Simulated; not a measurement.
Steps of a relaxation of CH$_{5}$BOS (`CSBO`) with RKS PBE0-D4/def2-TZVP.

```sh
$ dft run in.yaml --threads 2 --pin off --events-out ev --progress --plain --max-ram 4352MiB
```

```yaml
crystal:
  periodic: [false, false, false]
  atoms:
    - {symbol: C, position_ang: [-0.370982, 1.141346, -1.119912]}
    - {symbol: S, position_ang: [0.929928, 0.764519, 0.113154]}
    - {symbol: B, position_ang: [0.331831, -0.790940, 0.813368]}
    - {symbol: O, position_ang: [1.067721, -1.347505, 1.820013]}
    - {symbol: H, position_ang: [-0.747121, 0.217723, -1.597711]}
    - {symbol: H, position_ang: [-1.213295, 1.683747, -0.649360]}
    - {symbol: H, position_ang: [0.081444, 1.789116, -1.893716]}
    - {symbol: H, position_ang: [-0.683070, -1.312024, 0.374997]}
    - {symbol: H, position_ang: [0.692043, -2.192181, 2.122167]}
basis:
  gaussian: {orbitals: def2-TZVP}
hamiltonian: {xc: pbe0, dispersion: d4}
relax: {f_tol: 0.005, max_steps: 150}
```

Positions (Å) and forces (eV/Å) along the path, 14 of 28 steps:

```xyz
9
step=1 energy=-14672.8982 eV
C    -0.371    1.141   -1.120   -0.166    0.067   -0.133
S     0.930    0.765    0.113   -0.439   -0.171   -0.188
B     0.332   -0.791    0.813   -0.015   -0.052   -0.019
O     1.068   -1.348    1.820   -0.542   -0.445   -0.118
H    -0.747    0.218   -1.598    0.232    0.448    0.272
H    -1.213    1.684   -0.649    0.458   -0.285   -0.209
H     0.081    1.789   -1.894   -0.196   -0.332    0.391
H    -0.683   -1.312    0.375    0.398    0.194    0.192
H     0.692   -2.192    2.122    0.270    0.576   -0.188
9
step=3 energy=-14672.9278 eV rejected
C    -0.370    1.132   -1.114    0.053   -0.030    0.090
S     0.914    0.768    0.112   -0.041    0.024    0.044
B     0.314   -0.767    0.822    0.240   -0.108   -0.184
O     1.060   -1.350    1.794   -0.078    0.119    0.026
H    -0.729    0.215   -1.571   -0.033   -0.049   -0.037
H    -1.197    1.664   -0.652   -0.055    0.038    0.011
H     0.078    1.762   -1.879    0.026    0.035   -0.042
H    -0.669   -1.289    0.378   -0.106    0.034    0.056
H     0.688   -2.181    2.092   -0.008   -0.064    0.037
9
step=9 energy=-14672.9339 eV rejected
C    -0.385    1.151   -1.091   -0.028    0.049   -0.091
S     0.828    0.836    0.214    0.003   -0.043    0.003
B     0.344   -0.795    0.785   -0.093    0.078    0.049
O     1.030   -1.331    1.823    0.046   -0.048    0.001
H    -0.845    0.216   -1.414    0.015    0.065    0.019
H    -1.157    1.836   -0.730    0.063   -0.063   -0.029
H     0.131    1.610   -1.937   -0.054   -0.047    0.081
H    -0.578   -1.365    0.265    0.048   -0.007   -0.024
H     0.721   -2.206    2.067    0.000    0.018   -0.009
9
step=10 energy=-14672.9345 eV
C    -0.382    1.148   -1.095   -0.010    0.008   -0.012
S     0.844    0.823    0.194   -0.010    0.004    0.019
B     0.332   -0.786    0.800    0.017   -0.021   -0.098
O     1.037   -1.335    1.817    0.008   -0.008    0.060
H    -0.825    0.216   -1.443    0.001    0.007    0.005
H    -1.164    1.806   -0.716    0.008   -0.007   -0.005
H     0.122    1.638   -1.928   -0.002   -0.008    0.011
H    -0.593   -1.354    0.283   -0.011    0.019    0.025
H     0.717   -2.203    2.071    0.000    0.006   -0.006
9
step=12 energy=-14672.9351 eV
C    -0.386    1.152   -1.091   -0.010    0.013   -0.028
S     0.821    0.840    0.221   -0.012   -0.020    0.007
B     0.338   -0.791    0.794   -0.046    0.035   -0.066
O     1.033   -1.333    1.822    0.023   -0.047    0.053
H    -0.852    0.219   -1.407    0.008    0.030    0.010
H    -1.153    1.844   -0.739    0.027   -0.027   -0.012
H     0.134    1.599   -1.939   -0.019   -0.020    0.033
H    -0.572   -1.368    0.261    0.021    0.010    0.011
H     0.725   -2.209    2.062    0.008    0.025   -0.009
9
step=15 energy=-14672.9358 eV
C    -0.392    1.157   -1.087    0.001    0.000   -0.001
S     0.787    0.860    0.255   -0.004    0.006   -0.006
B     0.341   -0.792    0.790   -0.020   -0.028    0.007
O     1.028   -1.331    1.827    0.006    0.007   -0.001
H    -0.891    0.230   -1.362    0.002    0.011    0.001
H    -1.133    1.891   -0.771    0.012   -0.009   -0.006
H     0.151    1.545   -1.948   -0.009   -0.007    0.012
H    -0.541   -1.388    0.231    0.014    0.014    0.001
H     0.739   -2.218    2.049   -0.002    0.006   -0.007
9
step=16 energy=-14672.9337 eV rejected
C    -0.399    1.164   -1.080   -0.033    0.047   -0.061
S     0.736    0.890    0.306   -0.059   -0.001   -0.017
B     0.336   -0.789    0.795    0.047   -0.121   -0.090
O     1.023   -1.330    1.832   -0.057   -0.014    0.015
H    -0.949    0.245   -1.297    0.048    0.119    0.005
H    -1.104    1.961   -0.823    0.110   -0.131   -0.049
H     0.177    1.462   -1.961   -0.100   -0.051    0.148
H    -0.496   -1.414    0.185    0.035    0.082    0.075
H     0.764   -2.234    2.025    0.009    0.069   -0.025
9
step=18 energy=-14672.9359 eV
C    -0.392    1.158   -1.083   -0.048    0.010   -0.049
S     0.771    0.867    0.268    0.036   -0.005    0.040
B     0.340   -0.793    0.790    0.009    0.011   -0.003
O     1.027   -1.330    1.828   -0.002   -0.002    0.002
H    -0.906    0.235   -1.347    0.005    0.002    0.006
H    -1.125    1.908   -0.785    0.005   -0.001    0.001
H     0.158    1.523   -1.950    0.003   -0.003    0.005
H    -0.530   -1.393    0.221   -0.009   -0.009   -0.004
H     0.745   -2.221    2.041    0.002   -0.004    0.003
9
step=19 energy=-14672.9360 eV
C    -0.396    1.160   -1.080   -0.018    0.026   -0.036
S     0.752    0.879    0.289   -0.003   -0.022    0.005
B     0.343   -0.794    0.788    0.001    0.038    0.014
O     1.025   -1.328    1.831   -0.018   -0.025   -0.019
H    -0.930    0.240   -1.320    0.011    0.021    0.007
H    -1.113    1.935   -0.805    0.023   -0.027   -0.008
H     0.167    1.489   -1.954   -0.018   -0.013    0.028
H    -0.512   -1.401    0.201    0.013   -0.010    0.005
H     0.752   -2.226    2.033    0.009    0.010    0.004
9
step=22 energy=-14672.9363 eV
C    -0.400    1.163   -1.079   -0.002    0.002   -0.003
S     0.729    0.890    0.309   -0.002    0.000   -0.003
B     0.343   -0.794    0.788   -0.002    0.005   -0.001
O     1.023   -1.328    1.832    0.003   -0.003    0.003
H    -0.953    0.251   -1.298    0.001    0.005    0.001
H    -1.099    1.959   -0.826    0.005   -0.005   -0.002
H     0.177    1.457   -1.955   -0.003   -0.003    0.006
H    -0.494   -1.412    0.187    0.000   -0.001   -0.002
H     0.763   -2.231    2.025    0.000    0.000    0.000
9
step=23 energy=-14672.9363 eV
C    -0.403    1.164   -1.076   -0.004    0.008   -0.010
S     0.709    0.899    0.327   -0.006   -0.003   -0.005
B     0.344   -0.795    0.787   -0.002    0.008   -0.006
O     1.020   -1.327    1.834    0.004   -0.009    0.009
H    -0.974    0.259   -1.277    0.007    0.017   -0.001
H    -1.086    1.981   -0.845    0.015   -0.019   -0.007
H     0.185    1.426   -1.956   -0.015   -0.006    0.020
H    -0.477   -1.420    0.172    0.001    0.001    0.000
H     0.771   -2.235    2.018    0.001    0.003   -0.001
9
step=24 energy=-14672.9363 eV
C    -0.402    1.164   -1.076    0.002    0.002    0.000
S     0.713    0.898    0.324   -0.004    0.000   -0.005
B     0.344   -0.795    0.787   -0.002    0.005   -0.004
O     1.021   -1.327    1.834    0.005   -0.003    0.007
H    -0.971    0.258   -1.281    0.002    0.005    0.000
H    -1.088    1.978   -0.842    0.004   -0.006   -0.002
H     0.183    1.431   -1.955   -0.005   -0.002    0.006
H    -0.480   -1.418    0.174   -0.001   -0.001   -0.001
H     0.770   -2.234    2.019   -0.001   -0.001    0.000
9
step=26 energy=-14672.9363 eV
C    -0.403    1.164   -1.076    0.003   -0.001    0.003
S     0.706    0.900    0.330   -0.002    0.000   -0.002
B     0.344   -0.795    0.787   -0.001    0.000   -0.002
O     1.020   -1.327    1.834    0.001    0.000    0.002
H    -0.978    0.261   -1.276    0.000    0.000    0.000
H    -1.084    1.984   -0.848   -0.001    0.001    0.000
H     0.185    1.422   -1.955    0.000    0.000   -0.001
H    -0.475   -1.421    0.170    0.000    0.000    0.001
H     0.772   -2.235    2.017   -0.001    0.000   -0.001
9
step=28 energy=-14672.9363 eV
C    -0.404    1.165   -1.075    0.001    0.000    0.001
S     0.703    0.902    0.332   -0.001    0.000    0.000
B     0.345   -0.795    0.786    0.000   -0.001    0.000
O     1.020   -1.327    1.835    0.000    0.000    0.000
H    -0.981    0.263   -1.273    0.000    0.000    0.000
H    -1.082    1.987   -0.850    0.000    0.000    0.000
H     0.186    1.418   -1.955    0.000    0.000    0.000
H    -0.473   -1.422    0.168    0.001    0.000    0.000
H     0.774   -2.236    2.016    0.000    0.001    0.000
```

It took 72 s on 2 threads of an Arm Neoverse V2 on a shared host, with 0.32 GiB of host memory at the peak.
